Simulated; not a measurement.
Species: the americium ion Am72+. Configuration: [Ar] 3d5. All-electron calculation, scalar-relativistic Kohn-Sham, r2SCAN, spin-polarised, spherical densities, finite nucleus; open shells are filled with parallel spins first (spin-orbit coupling, left out, can overturn this in heavy ions); meta-GGA in the generalised Kohn-Sham scheme; Fermi nuclear charge, rms radius 5.9048 fm. Program: a radial shooting solver on a logarithmic mesh with Libxc functionals. Some entries of the table are withheld. Estimate them.

orbital,occ.,eigenvalue (eV),r(max) (bohr),<r^2> (bohr^2)
1s up,1,-131158.7,0.007660,0.0002389
1s down,1,-131158.7,0.007660,0.0002389
2s up,1,-29305.01,0.04585,0.003520
2s down,1,-29262.30,0.04582,0.003511
2p up,3,-25066.98,0.03950,0.003189
2p down,3,-25030.19,0.03946,0.003178
3s up,1,-11085.64,(1),0.02103
3s down,1,-11034.37,(2),0.02112
3p up,3,-9882.394,0.1297,(3)
3p down,3,-9832.348,0.1299,(4)
3d up,5,-9004.498,0.1050,(5)
3d down,0,-8939.219,0.1052,(6)

Answer. 
(1) 3s up r(max) (bohr): 0.1273
(2) 3s down r(max) (bohr): 0.1275
(3) 3p up <r^2> (bohr^2): 0.02223
(4) 3p down <r^2> (bohr^2): 0.02235
(5) 3d up <r^2> (bohr^2): 0.01795
(6) 3d down <r^2> (bohr^2): 0.01808

The run behind this took 0.16 s of wall time on one thread (processor not recorded).
